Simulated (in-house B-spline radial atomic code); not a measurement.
Whole-atom quantities along the 12-electron series, configuration [Ne] 3s2. Computed with an all-electron radial atomic-structure program (B-spline basis): non-relativistic Hartree-Fock, average of the configuration, point nuclei.

This level leaves out relativity, spin-orbit splitting included, which matters for heavy ions.

```tsv
ion	Z	E/Z² (Eh)	Σ<r²> (bohr²)	n(0)/Z³ (bohr⁻³)	Lamb diamagnetic shielding (ppm)	repulsion over attraction
At73+	85	-1.9897	0.10787	0.72096	6182.84	0.028891
Rn74+	86	-1.9911	0.10521	0.72117	6257.79	0.028561
Fr75+	87	-1.9925	0.10265	0.72138	6332.73	0.02824
Ra76+	88	-1.9938	0.10018	0.72158	6407.68	0.027925
Ac77+	89	-1.9951	0.097791	0.72178	6482.63	0.027617
Th78+	90	-1.9963	0.095492	0.72197	6557.57	0.027316
Pa79+	91	-1.9976	0.093272	0.72216	6632.52	0.027022
U80+	92	-1.9988	0.091129	0.72235	6707.47	0.026733
Np81+	93	-2	0.08906	0.72253	6782.41	0.026451
Pu82+	94	-2.0011	0.08706	0.72271	6857.36	0.026175
Am83+	95	-2.0022	0.085126	0.72288	6932.31	0.025904
Cm84+	96	-2.0034	0.083257	0.72305	7007.26	0.025639
Bk85+	97	-2.0044	0.081448	0.72322	7082.2	0.025379
Cf86+	98	-2.0055	0.079698	0.72338	7157.15	0.025125
Es87+	99	-2.0065	0.078003	0.72354	7232.1	0.024875
Fm88+	100	-2.0076	0.076362	0.7237	7307.04	0.024631
Md89+	101	-2.0086	0.074772	0.72386	7381.99	0.024391
No90+	102	-2.0096	0.073232	0.72401	7456.94	0.024156
Lr91+	103	-2.0105	0.071738	0.72416	7531.88	0.023925
Rf92+	104	-2.0115	0.07029	0.7243	7606.83	0.023699
Db93+	105	-2.0124	0.068885	0.72445	7681.78	0.023477
Sg94+	106	-2.0133	0.067522	0.72459	7756.72	0.023259
Bh95+	107	-2.0142	0.066199	0.72473	7831.67	0.023045
Hs96+	108	-2.0151	0.064915	0.72486	7906.62	0.022835
Mt97+	109	-2.016	0.063668	0.725	7981.56	0.022628
```

Task: With what power of Z does the column «Σ<r²> (bohr²)» change over this range?

Result: A fit of the logarithm of its size against log Z from Z = 85 to 109 has slope -2.12. Unscreened non-relativistic hydrogenic orbitals would give -2.

Timing: 25 timed runs behind this took 0.02 to 0.04 s of wall time each (median 0.03 s), on one thread (processor not recorded).
